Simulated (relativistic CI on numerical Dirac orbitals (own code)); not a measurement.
# Inner-shell lines of Db⁷²⁺

Computed by Dirac-Coulomb-Breit CI, orbitals from a KLI potential per configuration, a model potential for QED, valence Slater integrals scaled by 0.85 (own radial code, finite nucleus).

Configurations in the expansion (outside the closed core [Ne] 3s2 3d10): 3p6 4s2 4p3, 3p5 4s2 4p3 4d, 3p5 4s2 4p3 5s, 3p5 4s2 4p3 5d, 3p6 4s 4p4, 3p5 4s 4p4 5s. Levels of other configurations are missing.

The table holds the strongest lines. The upper levels have an inner-shell vacancy. Auger decay, open to those above the ionisation limit, is not computed, and radiative decays to configurations outside the model are missing too. Absolute energies can be off by a few tenths of a per cent, and at this charge the scaling can make term splittings too narrow, so close lines can change order. LS names give the leading component, which can be well under half, for lower levels too. Brackets number the levels in order of energy.

```tsv
E (eV)	Upper	Lower	A (s⁻¹)	gA (s⁻¹)
5622.2	3p5 4s2 4p3 4d 2D_5/2 [28]	3p6 4s2 4p3 2P°_3/2 [1]	2.27e+14	1.36e+15
5628.7	3p5 4s2 4p3 4d 4P_5/2 [83]	3p6 4s2 4p3 4S°_3/2 [2]	5.29e+14	3.17e+15
5629.8	3p5 4s2 4p3 4d 2F_7/2 [90]	3p6 4s2 4p3 2D°_5/2 [3]	5.42e+14	4.33e+15
5631.9	3p5 4s2 4p3 4d 2D_5/2 [32]	3p6 4s2 4p3 2P°_3/2 [1]	3.38e+14	2.03e+15
5634.9	3p5 4s2 4p3 4d 2D_3/2 [100]	3p6 4s2 4p3 2P°_1/2 [4]	3.57e+14	1.43e+15
5636.1	3p5 4s2 4p3 4d 2D_5/2 [135]	3p6 4s2 4p3 2P°_3/2 [8]	5.21e+14	3.13e+15
5639.9	3p5 4s2 4p3 4d 2D_5/2 [93]	3p6 4s2 4p3 2D°_5/2 [3]	3.13e+14	1.88e+15
5642.2	3p5 4s2 4p3 4d 2P_3/2 [35]	3p6 4s2 4p3 2P°_3/2 [1]	3.93e+14	1.57e+15
5642.3	3p5 4s2 4p3 4d 2P_3/2 [140]	3p6 4s2 4p3 2P°_3/2 [8]	5.19e+14	2.08e+15
5643.0	3p5 4s2 4p3 4d 2P_3/2 [92]	3p6 4s2 4p3 4S°_3/2 [2]	2.78e+14	1.11e+15
7381.6	3p5 4s2 4p3 4d 2D_5/2 [157]	3p6 4s2 4p3 2P°_3/2 [1]	2.03e+14	1.22e+15
7382.9	3p5 4s2 4p3 4d 2F_7/2 [241]	3p6 4s2 4p3 2D°_5/2 [3]	1.97e+14	1.58e+15
7588.8	3p5 4s2 4p3 5d 2D_5/2 [185]	3p6 4s2 4p3 2P°_3/2 [1]	2.44e+14	1.46e+15
7589.0	3p5 4s2 4p3 5d 2P_3/2 [186]	3p6 4s2 4p3 2P°_3/2 [1]	3.05e+14	1.22e+15
7596.4	3p5 4s2 4p3 5d 2F_7/2 [326]	3p6 4s2 4p3 2D°_5/2 [3]	1.58e+14	1.26e+15
7596.7	3p5 4s2 4p3 5d 4P_5/2 [312]	3p6 4s2 4p3 4S°_3/2 [2]	2.18e+14	1.31e+15
7597.4	3p5 4s2 4p3 5d 4P_3/2 [315]	3p6 4s2 4p3 4S°_3/2 [2]	2.08e+14	8.33e+14
7597.6	3p5 4s2 4p3 5d 2D_5/2 [328]	3p6 4s2 4p3 2D°_5/2 [3]	2.48e+14	1.49e+15
7599.1	3p5 4s2 4p3 5d 2D_3/2 [336]	3p6 4s2 4p3 2P°_1/2 [4]	2.07e+14	8.29e+14
9413.5	3p5 4s2 4p3 5d 2D_5/2 [439]	3p6 4s2 4p3 2P°_3/2 [1]	1.36e+14	8.13e+14
```

Timing: the calculation behind this took 1.1 s of wall time on one thread (processor not recorded).
